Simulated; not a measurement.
Reaction (formal exchange of groups at a B–C bond): `BC(C)=N` + `F[SiH]1CC1` → `B[C@@H]1C[Si@@H]1F` + `CC=N`

Isolated molecules relaxed with PBE0-D4/def2-TZVP; ΔE leaves out vibrations. CBS: MP2 limit from def2 TZ/QZ plus the TZ coupled-cluster correction, frozen cores. Functionals use def2-TZVPP. B3LYP here is the variant with VWN-RPA as its local correlation; programs differ in this. Each species was taken in one conformer, which may not be the lowest.

| level | ΔE (kJ/mol) | difference from CCSD(T)/CBS |
| --- | --- | --- |
| PBE-D4 | -53.3 | 1.0 |
| r2SCAN-D4 | -54.6 | -0.3 |
| PBE0-D4 | -56.2 | -1.9 |
| B3LYP-D4 | -51.3 | 3.0 |
| ωB97X-V | -52.7 | 1.6 |
| ωB97M-V | -56.6 | -2.3 |
| B2PLYP | -51.6 | 2.7 |
| PBE | -52.2 | 2.1 |
| r2SCAN | -54.3 | 0.0 |
| PBE0 | -55.2 | -0.9 |
| B3LYP | -49.4 | 4.9 |
| HF/def2-TZVPP | -46.4 | 7.9 |
| MP2/def2-TZVPP | -58.0 | -3.7 |
| SCS-MP2/def2-TZVPP | -54.6 | -0.3 |
| CCSD/def2-TZVPP | -53.5 | 0.8 |
| CCSD(T)/def2-TZVPP | -54.7 | -0.4 |
| HF/def2-QZVPP | -46.4 | 7.9 |
| MP2/def2-QZVPP | -57.8 | -3.5 |
| SCS-MP2/def2-QZVPP | -54.1 | 0.2 |
| HF/CBS(def2) | -46.4 | 7.9 |
| MP2/CBS(def2) | -57.6 | -3.3 |
| CCSD/CBS(def2) | -53.1 | 1.2 |
| CCSD(T)/CBS | -54.3 | 0 |

Largest T1 diagnostic among the species: 0.015.

In def2-TZVPP, CCSD(T) changes the Hartree–Fock value by −8.3 kJ/mol (the triples alone add −1.2 kJ/mol) and MP2 changes it by −11.6 kJ/mol. From PBE to PBE0 (25 % exact exchange), in def2-TZVPP and without D4, ΔE moves by −3.0 kJ/mol.

CCSD(T)/CBS has its own doubt, a few kJ/mol and more with outer-core shells, so smaller differences from it don't rank the levels.

Wall-clock times of runs on species here (8 to 11 atoms): PBE-D4/def2-TZVPP single point (4 runs), 1.1 to 4.2 s each on 2 to 4 threads; r2SCAN-D4/def2-TZVPP single point (4 runs), 1.8 to 8 s each on 2 to 4 threads; MP2/def2-QZVPP single point (4 runs), 6.5 to 38 s each on 2 to 4 threads; PBE0-D4/def2-TZVP vibrational analysis (3 runs), 29 s to 2.3 min each on 2 threads. They ran on various Arm Neoverse and Intel Xeon processors (where recorded). Some hosts were shared, and the program was a development build.
